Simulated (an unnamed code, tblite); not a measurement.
Complexes of Nb with 0 d electrons: vertical triplet (eV) at several levels, gas phase, relaxed structures; the unnamed code, xTB through tblite. Core potentials for Nb in the def2 sets, no spin–orbit coupling. xTB has no spin-polarisation term. Names give formal oxidation states. The structures are stationary points that may keep the symmetry of their start. Remarks come from the PBE and PBE0 runs and from stability tests at other levels; not every state was tested. HOMO above LUMO (over both spins in singlets and doublets, within one spin in higher multiplets; at PBE or PBE0), or a gap under 0.15 eV within one spin, warns that the state may not be the lowest or that an electron is smeared out.

```csv
species,state,geometry,GFN1-xTB,GFN2-xTB,PBE-D4/def2-TZVP,r2SCAN-D4/def2-TZVP,PBE0-D4/def2-TZVP,remarks
NbSeBr3,singlet,PBE0-D4/def2-SVP,1.77,2.18,2.62,2.54,2.36,restricted SCF unstable in HF
NbS(OEt)3 (C6H15NbO3S),singlet,PBE-D4/def2-SVP,2.63,3.36,3.74,3.68,3.47,–
NbOCl3 (NbCl3O),singlet,PBE-D4/def2-SVP,3.11,3.33,4.30,4.40,4.42,gap within one spin near zero at PBE or PBE0 (triplet)
NbSF3,singlet,PBE-D4/def2-SVP,2.41,2.87,3.52,3.38,3.12,–
NbSeF3,singlet,r2SCAN-D4/def2-SVP,1.97,2.62,3.13,3.00,2.72,–
```

Problem. Estimate the rows for Nb(NMe)(NMe2)3 (C7H21N4Nb) (singlet, PBE-D4/def2-SVP geometry); NbS(OH)3 (NbSO3H3) (singlet, PBE0-D4/def2-SVP geometry).

Solution. 
```tsv
species	state	geometry	GFN1-xTB	GFN2-xTB	PBE-D4/def2-TZVP	r2SCAN-D4/def2-TZVP	PBE0-D4/def2-TZVP	remarks
Nb(NMe)(NMe2)3 (C7H21N4Nb)	singlet	PBE-D4/def2-SVP	2.03	3.01	3.62	3.72	3.83	gap within one spin near zero at PBE or PBE0 (triplet)
NbS(OH)3 (NbSO3H3)	singlet	PBE0-D4/def2-SVP	2.84	3.43	3.93	3.85	3.63	–
```

Over the 7 species that have every level, the mean is 2.39 at GFN1-xTB, 2.97 at GFN2-xTB, 3.55 at PBE-D4/def2-TZVP, 3.51 at r2SCAN-D4/def2-TZVP, 3.36 at PBE0-D4/def2-TZVP.

Run times: PBE-D4/def2-SVP relaxation in the unnamed code (4 runs), 5.5 to 44 s each on 2 to 4 threads, plus one NVIDIA H100 GPU for 2 of the runs. Each time covers all that its run computed. The hosts and some GPUs were shared, and the unnamed code was a development build.
